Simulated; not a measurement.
Rb4+, 33 electrons, occupied as [Ar] 3d9.75 4s2 4p3.25 (fractional occupations, a model configuration).

Method: scalar-relativistic Kohn-Sham, SOGGA, spin-polarised, spherical densities, finite nucleus; open shells are filled with parallel spins first (spin-orbit coupling, left out, can overturn this in heavy ions); Fermi nuclear charge, rms radius 4.2036 fm; computed with a radial shooting solver on a logarithmic mesh with Libxc functionals.

Energy parts (Ry):
total: -5947.29488
kinetic: 6091.24185
electron-nucleus: -14205.48210
Hartree: 2360.61436
exchange-correlation: -193.66898

Orbitals (lengths in bohr, moments of r in powers of bohr; <r^-3> diverges for s and p1/2; r(max) is where P^2 peaks):
orbital,occ.,eigenvalue (Ry),<r^-3>,<r^4>,<r>,r(max)
1s up,1,-1108.444,-,0.00001237,0.04031,0.02630
1s down,1,-1108.420,-,0.00001236,0.04031,0.02630
2s up,1,-151.7780,-,0.002404,0.1779,0.1496
2s down,1,-151.7409,-,0.002403,0.1779,0.1496
2p up,3,-135.0770,1643,0.001733,0.1551,0.1196
2p down,3,-135.0368,1643,0.001733,0.1551,0.1196
3s up,1,-26.01433,-,0.1397,0.5094,0.4505
3s down,1,-25.95266,-,0.1391,0.5093,0.4506
3p up,3,-20.65198,251.4,0.1624,0.5169,0.4456
3p down,3,-20.58629,251.3,0.1612,0.5165,0.4458
3d up,5,-11.78018,31.38,0.2235,0.5200,0.3912
3d down,4.75,-11.70622,31.47,0.2183,0.5185,0.3913
4s up,1,-5.94285,-,6.245,1.350,1.218
4s down,1,-5.66986,-,6.350,1.350,1.210
4p up,3,-4.60828,33.31,9.762,1.497,1.334
4p down,0.25,-4.33618,33.25,10.29,1.508,1.330

The highest occupied level is 4p down at -58.997 eV. The spin density at the nucleus is -1.6305 e/bohr^3 (1s -0.6762, 2s -0.3123, 3s 0.3544, 4s -0.9964). The density falls to 0.001 e/bohr^3 at r = 3.02 bohr. Spin moment in Bohr magnetons: 3.

Cost: the run behind this took 0.22 s of wall time on one thread (processor not recorded).
